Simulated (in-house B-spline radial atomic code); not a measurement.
Inner levels of fermium as electrons are removed. A shift is the extra binding of the orbital against the neutral atom ([Rn] 5f12 7s2). Computed with a B-spline radial code for spherical atoms: non-relativistic Hartree-Fock, average of the configuration, point nuclei.

This level leaves out relativity, spin-orbit splitting included, which matters for heavy ions.

| ion | configuration | shift of 4s (eV) | shift of 2s (eV) | shift of 4p (eV) | radius of 4s (bohr) | radius of 2s (bohr) | radius of 4p (bohr) | Σ<r²> (bohr²) | change of density at nucleus (bohr⁻³) |
| --- | --- | --- | --- | --- | --- | --- | --- | --- | --- |
| Fm22+ | [Xe] 4f14 5d10 | 507.67 | 519.12 | 507.84 | 0.32548 | 0.063031 | 0.32354 | 13.01 | -48.394 |
| Fm23+ | [Xe] 4f14 5d9 | 545.97 | 560.67 | 546.13 | 0.32529 | 0.06303 | 0.32334 | 12.354 | -18.258 |
| Fm24+ | [Xe] 4f14 5d8 | 584.83 | 602.96 | 584.98 | 0.3251 | 0.063029 | 0.32312 | 11.717 | 12.821 |
| Fm25+ | [Xe] 4f14 5d7 | 624.25 | 646 | 624.38 | 0.3249 | 0.063028 | 0.32289 | 11.099 | 44.842 |
| Fm26+ | [Xe] 4f14 5d6 | ? | ? | ? | ? | ? | ? | ? | ? |
| Fm27+ | [Xe] 4f14 5d5 | 704.7 | 734.26 | 704.81 | 0.32447 | 0.063025 | 0.3224 | 9.9175 | 111.74 |
| Fm28+ | [Xe] 4f14 5d4 | 745.73 | 779.48 | 745.83 | 0.32424 | 0.063023 | 0.32215 | 9.3515 | 146.59 |
| Fm29+ | [Xe] 4f14 5d3 | ? | ? | ? | ? | ? | ? | ? | ? |
| Fm30+ | [Xe] 4f14 5d2 | 829.35 | 872.09 | 829.44 | 0.32376 | 0.06302 | 0.3216 | 8.2658 | 219.17 |
| Fm31+ | [Xe] 4f14 5d1 | 871.94 | 919.47 | 872.03 | 0.3235 | 0.063018 | 0.32131 | 7.7447 | 256.84 |
| Fm32+ | [Xe] 4f14 | 915.04 | 967.56 | 915.12 | 0.32324 | 0.063016 | 0.32101 | 7.2375 | 295.49 |
| Fm33+ | [Kr] 4d10 4f14 5s2 5p5 | ? | ? | ? | ? | ? | ? | ? | ? |
| Fm34+ | [Kr] 4d10 4f14 5s2 5p4 | 1003.86 | 1067.05 | 1003.63 | 0.32271 | 0.063011 | 0.32082 | 6.3136 | 381.51 |
| Fm35+ | [Kr] 4d10 4f14 5s2 5p3 | 1048.88 | 1117.67 | 1048.5 | 0.32243 | 0.063009 | 0.32053 | 5.8662 | 425.76 |
| Fm36+ | [Kr] 4d10 4f14 5s2 5p2 | 1094.31 | 1168.88 | 1093.77 | 0.32215 | 0.063006 | 0.32024 | 5.428 | 470.85 |
| Fm37+ | [Kr] 4d10 4f14 5s2 5p1 | 1140.15 | 1220.66 | 1139.45 | 0.32186 | 0.063003 | 0.31994 | 4.9988 | 516.76 |
| Fm38+ | [Kr] 4d10 4f14 5s2 | 1186.39 | 1273.03 | 1185.53 | 0.32157 | 0.063001 | 0.31963 | 4.5782 | 563.48 |
| Fm39+ | [Kr] 4d10 4f14 5s1 | 1232.35 | 1325.49 | 1232.49 | 0.32167 | 0.063 | 0.31929 | 4.1757 | -245.8 |
| Fm40+ | [Kr] 4d10 4f14 | 1278.68 | 1378.48 | 1279.83 | 0.32146 | 0.062999 | 0.31894 | 3.7809 | -1077.71 |

(1) Fill in the row of Fm26+.

(2) Fill in the row of Fm29+.

(3) Fill in the row of Fm33+.

Results:

(1) shift of 4s (eV): 664.2; shift of 2s (eV): 689.76; shift of 4p (eV): 664.32; radius of 4s (bohr): 0.32469; radius of 2s (bohr): 0.063026; radius of 4p (bohr): 0.32265; Σ<r²> (bohr²): 10.5; change of density at nucleus (bohr⁻³): 77.823.

(2) shift of 4s (eV): 787.28; shift of 2s (eV): 825.43; shift of 4p (eV): 787.37; radius of 4s (bohr): 0.324; radius of 2s (bohr): 0.063022; radius of 4p (bohr): 0.32188; Σ<r²> (bohr²): 8.8011; change of density at nucleus (bohr⁻³): 182.41.

(3) shift of 4s (eV): 959.24; shift of 2s (eV): 1017.01; shift of 4p (eV): 959.17; radius of 4s (bohr): 0.32297; radius of 2s (bohr): 0.063014; radius of 4p (bohr): 0.3211; Σ<r²> (bohr²): 6.7706; change of density at nucleus (bohr⁻³): 338.08.

Cost: 20 timed runs behind this needed 0.05 to 0.2 s of wall time each (median 0.11 s), on one thread (processor not recorded).
